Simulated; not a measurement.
Correlation energies from several functionals, in hartree. Species: As3+ [Ar] 3d10 4s2; Rn3+ [Hg] 6p3; P [Ne] 3s2 3p3. All-electron calculation, non-relativistic Kohn-Sham, exchange-only LDA, spin-polarised, spherical densities, point nucleus. Program: a radial shooting solver on a logarithmic mesh with Libxc functionals. Every spin shell is full or empty, so the densities are truly spherical. Functionals are evaluated on that one density, not self-consistently.

functional     As3+     Rn3+         P
PW92        -2.8153  -8.8231   -1.1107
PZ          -2.8121  -8.8298   -1.1059
PBE         -1.4748  -5.1931  -0.52247
PBEsol      -1.6907  -5.8103  -0.61401
AM05        -2.5974  -8.3282   -1.0048
OP (B88)    -1.4454  -4.4630  -0.54204
revTPSS     -1.5003  -5.2295  -0.54245
r2SCAN      -1.4994  -5.2417  -0.52745

Run times: 3 timed runs behind this needed 0.12 to 0.31 s of wall time each, on one thread (processor not recorded).
